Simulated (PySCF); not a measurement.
**Spin states and ions at one geometry of [Cm(CH3)2]+**

PySCF 2.14.0, UKS PBE0, Cm Stuttgart RSC 1997 with ECP60, C def2-SVP, H def2-SVP; non-relativistic Hamiltonian with scalar-relativistic core potentials where named; density fitting; no spin-orbit coupling; singlets restricted, open shells unrestricted. The geometry is relaxed for charge +1, octet, vacuum:

```xyz
9

Cm   -1.0178    1.1370    0.0000
C     0.0545    0.0224    1.6753
H    -0.5124   -0.8788    1.9788
H     1.0543   -0.3197    1.3530
H     0.1769    0.6522    2.5771
C    -0.0277   -0.0460   -1.6792
H    -0.4294    0.2158   -2.6760
H     1.0641    0.1303   -1.6987
H    -0.1680   -1.1332   -1.5302
```

Energies count from the relaxed state; an electron taken off or put on is at rest in vacuum. Charges and spins are Mulliken's.

Order these states by energy, lowest first.
A. charge +2, septet, vacuum
B. charge 0, septet, vacuum
C. charge +2, nonet, vacuum
D. charge +1, multiplicity 10, vacuum
E. charge +1, octet, vacuum
F. charge 0, nonet, vacuum

F (-5.65 eV), B (-5.31 eV), E (0.00 eV), D (2.60 eV), C (13.71 eV), A (13.83 eV).

How do charge and spin on the first atom follow?


| state | spin squared | charge on Cm1 (e) | spin on Cm1 (e) | dipole about the centre of mass (D) |
| --- | --- | --- | --- | --- |
| charge +1, octet, vacuum | 15.77 | 1.08 | 7.11 | 2.60 |
| charge +1, multiplicity 10, vacuum | 24.76 | 0.70 | 8.26 | 0.69 |
| charge +2, septet, vacuum | 12.91 | 1.36 | 6.75 | 1.30 |
| charge +2, nonet, vacuum | 20.01 | 1.35 | 7.29 | 1.48 |
| charge 0, septet, vacuum | 12.92 | 0.41 | 6.07 | 2.28 |
| charge 0, nonet, vacuum | 20.01 | 0.46 | 8.10 | 2.77 |

With an electron taken off (nonet, the lower of the two states computed) the charges change, summed by element, by Cm +0.27 e, C +0.22 e, H +0.51 e. The vertical ionisation energy is 13.71 eV, against −ε(HOMO) = 11.65 eV over both spins of the relaxed state. The level lies 2.1 eV too high, as is usual for semilocal functionals and global hybrids, which keep a self-interaction error.

With an electron put on (nonet, the lower of the two states computed) the charges change, summed by element, by Cm -0.62 e, C -0.07 e, H -0.31 e. The vertical electron affinity is 5.65 eV, against −ε(LUMO) = 7.32 eV over both spins of the relaxed state.

Open shells may have lower solutions than those found. Spin squared well over S(S+1) tells of spin contamination.

Timing: 7 timed runs behind this (inputs of 9 atoms) needed 4.7 s to 5.7 min of wall time each (median 5.4 s), on 4 threads of Arm Neoverse V1. The hosts were shared with other jobs, which can slow a run.
